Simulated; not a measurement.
Values are calculated unless marked as measured or tabulated.
Problem. Species: Mt. Configuration: [Rn] 5f14 6d5 7s2 7p2 (a chosen configuration; the ground configuration is not known). Level of theory: Dirac Kohn-Sham, SOGGA, spin-unpolarised, spherical densities, finite nucleus; open shells fill j = l - 1/2 first; Fermi nuclear charge, rms radius 6.02 fm (estimated from 0.836 A^(1/3) + 0.57 fm) (a radial shooting solver on a logarithmic mesh with Libxc functionals). Some entries of the table are withheld. Estimate them.

orbital,occ.,eigenvalue (eV),<1/r> (bohr^-1)
1s1/2,2,-177731.9,173.5
2s1/2,2,-35630.65,46.04
2p1/2,2,-34680.10,46.51
2p3/2,4,-25389.05,27.82
3s1/2,2,-9468.772,16.25
3p1/2,2,-9005.274,16.27
3p3/2,4,-6773.518,11.29
3d3/2,4,(1),11.20
3d5/2,6,(2),10.41
4s1/2,2,-2658.592,6.932
4p1/2,2,(3),6.852
4p3/2,4,(4),5.156
4d3/2,4,-1453.002,(5)
4d5/2,6,-1348.491,(6)
4f5/2,6,-885.5099,(7)
4f7/2,8,-855.1252,(8)
5s1/2,2,-668.6325,3.192
5p1/2,2,-569.7545,3.089
5p3/2,4,-393.8827,2.430
5d3/2,4,-249.4876,2.221
5d5/2,6,-224.2139,2.106
6s1/2,2,-115.8955,1.389
6p1/2,2,-81.9902,1.274
5f5/2,6,-56.7707,1.701
5f7/2,8,-51.8510,1.656
6p3/2,4,-48.1984,0.9917
6d3/2,4,-10.9101,0.7202
7s1/2,2,-10.4534,0.4995
6d5/2,1,-8.4417,0.6653
7p1/2,2,-4.0994,0.3911
7p3/2,0,-1.6210,0.2790

Solution. 
(1) 3d3/2 eigenvalue (eV): -6043.117
(2) 3d5/2 eigenvalue (eV): -5648.399
(3) 4p1/2 eigenvalue (eV): -2433.655
(4) 4p3/2 eigenvalue (eV): -1805.026
(5) 4d3/2 <1/r> (bohr^-1): 4.989
(6) 4d5/2 <1/r> (bohr^-1): 4.710
(7) 4f5/2 <1/r> (bohr^-1): 4.492
(8) 4f7/2 <1/r> (bohr^-1): 4.387

The calculation behind this needed 0.2 s (wall time) on one thread (processor not recorded).
